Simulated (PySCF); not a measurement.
**Assigning NMR signals**

Molfile (atoms numbered from 1):
```
C7H8ClFSi
     RDKit          3D

 18 17  0  0  0  0  0  0  0  0999 V2000
    3.6673    2.1516    1.1512 C   0  0  0  0  0  0  0  0  0  0  0  0
    2.3541    2.0067    1.2903 C   0  0  0  0  0  0  0  0  0  0  0  0
    1.5534    2.3782    2.7957 Cl  0  0  0  0  0  0  0  0  0  0  0  0
    1.4838    1.5581    0.2772 C   0  0  0  0  0  0  0  0  0  0  0  0
    0.7030    1.1843   -0.5671 C   0  0  0  0  0  0  0  0  0  0  0  0
   -0.4498    0.6066   -1.8934 Si  0  0  1  0  0  4  0  0  0  0  0  0
    0.4586    0.3764   -3.2110 F   0  0  0  0  0  0  0  0  0  0  0  0
   -1.2101   -1.0530   -1.4758 C   0  0  0  0  0  0  0  0  0  0  0  0
   -1.9051   -1.3229   -0.3767 C   0  0  0  0  0  0  0  0  0  0  0  0
   -2.5224   -2.6415   -0.0602 C   0  0  0  0  0  0  0  0  0  0  0  0
    4.1416    1.9167    0.2146 H   0  0  0  0  0  0  0  0  0  0  0  0
    4.2875    2.5022    1.9559 H   0  0  0  0  0  0  0  0  0  0  0  0
   -1.3819    1.6653   -2.2607 H   0  0  0  0  0  0  0  0  0  0  0  0
   -1.0811   -1.8471   -2.2036 H   0  0  0  0  0  0  0  0  0  0  0  0
   -2.0541   -0.5538    0.3711 H   0  0  0  0  0  0  0  0  0  0  0  0
   -2.1230   -3.0254    0.8785 H   0  0  0  0  0  0  0  0  0  0  0  0
   -3.5997   -2.5306    0.0645 H   0  0  0  0  0  0  0  0  0  0  0  0
   -2.3307   -3.3654   -0.8488 H   0  0  0  0  0  0  0  0  0  0  0  0
  1  2  2  0
  2  3  1  0
  2  4  1  0
  4  5  3  0
  5  6  1  0
  6  7  1  0
  6  8  1  0
  8  9  2  0
  9 10  1  0
  1 11  1  0
  1 12  1  0
  6 13  1  6
  8 14  1  0
  9 15  1  0
 10 16  1  0
 10 17  1  0
 10 18  1  0
M  END
```

PySCF 2.14.0 with density-fitted response routines calculation with GFN2-xTB geometry and shielding tensors at PBE0/pcSseg-1 (GIAO); single conformer, one averaged value for each set of equivalent atoms, non-relativistic, no solvent model.

δ = σ(ref) − σ, references computed at the same level: ¹³C and ¹H vs TMS.

(1) Assign these signals to the numbered atoms. ¹³C{¹H} NMR (computed): δ 159.7 (CH), 132.6 (C), 132.0 (CH2), 130.1 (CH), 107.4 (C), 102.6 (C), 27.3 (CH3).

(2) Assign these signals to the numbered atoms. ¹H NMR (400 MHz, computed): δ 6.54 (m, 1H), 6.11 (m, 1H), 5.99 (m, 1H), 5.98 (m, 1H), 5.39 (m, 1H), 2.07 (d, 3H).

Answers

(1) 
159.7 → C9, alkene CH: as expected for a trigonal carbon in a double bond
132.6 → C2, fully substituted alkene carbon: an sp2 carbon of a C=C bond
132.0 → C1, terminal =CH2 carbon: the olefinic region
130.1 → C8, alkene CH: as expected for a trigonal carbon in a double bond
107.4 → C4, alkyne carbon
102.6 → C5, alkyne carbon: the triple bond shields along its axis, which puts it between sp3 and sp2 carbons
27.3 → C10, allylic methyl carbon: a saturated carbon with 1 carbon neighbour and no heteroatom attached

C2 and C1; C1 and C8 lie closer than the usual error of such a calculation, so a measured spectrum could show them in the other order.

(2) 
| δ (ppm) | atoms | environment | reason |
| --- | --- | --- | --- |
| 6.54 | H15 | hydrogen on an alkene CH | olefinic region |
| 6.11 | H11 | hydrogen on a terminal =CH2 carbon | a vinylic proton, deshielded by the sp2 carbon and the C=C anisotropy |
| 5.99 | H12 | hydrogen on a terminal =CH2 carbon | – |
| 5.98 | H14 | hydrogen on an alkene CH | a vinylic proton, deshielded by the sp2 carbon and the C=C anisotropy |
| 5.39 | H13 | hydrogen on a silicon bonded to 2 C, F | – |
| 2.07 | H16/H17/H18 | hydrogen on an allylic methyl carbon | allylic position |

H11 and H12; H12 and H14 lie closer than the usual error of such a calculation, so a measured spectrum could show them in the other order.

Carbons that carry Cl, above all several Cl atoms, come out too deshielded, partly because spin–orbit coupling is missing. Splittings by ¹⁹F in the carbon and heteronuclear signals aren't shown, as no couplings were computed. Shifts are as computed. Against solution values, carbons near 30 ppm lie about +3 ppm off and those near 130 ppm about +5 ppm; carbons on Cl a further +6 ppm. Of 1309 compounds with measured shifts, 239 miss one by over three times the rms of a fit or turn the order of signals round; such compounds aren't used in these exercises. Multiplicities follow the n + 1 count of equivalent neighbours, as no J values were calculated; m marks all less simple cases, F and P coupling included.

Run time: the PBE0/pcSseg-1 NMR shielding run behind this (18 atoms in its input) took 1.9 min on one thread of Arm Neoverse N1, with a peak memory of 1 GiB. The host was shared, so the time is rough.
